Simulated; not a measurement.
Cs, configuration [Xe] 6s1. All-electron calculation, Dirac Kohn-Sham, exchange-only PBE, spin-unpolarised, spherical densities, finite nucleus; Fermi nuclear charge, rms radius 4.8041 fm. Program: a radial shooting solver on a logarithmic mesh with Libxc functionals.

X-ray form factor f0, the Fourier transform of the density (f0(0) = 55):

sin(theta)/lambda (1/angstrom)  f0 (electrons)
0.05                                    53.545
0.1                                     50.612
0.15                                    47.276
0.2                                     43.887
0.25                                    40.728
0.3                                     37.921
0.4                                     33.241
0.5                                     29.375
0.6                                     26.072
0.8                                     21.083
1                                       17.902
1.25                                    15.171
1.5                                     12.832
2                                        8.886

The calculation behind this needed 0.19 s of wall time on one thread of Arm Neoverse N1. The host was shared with other jobs.
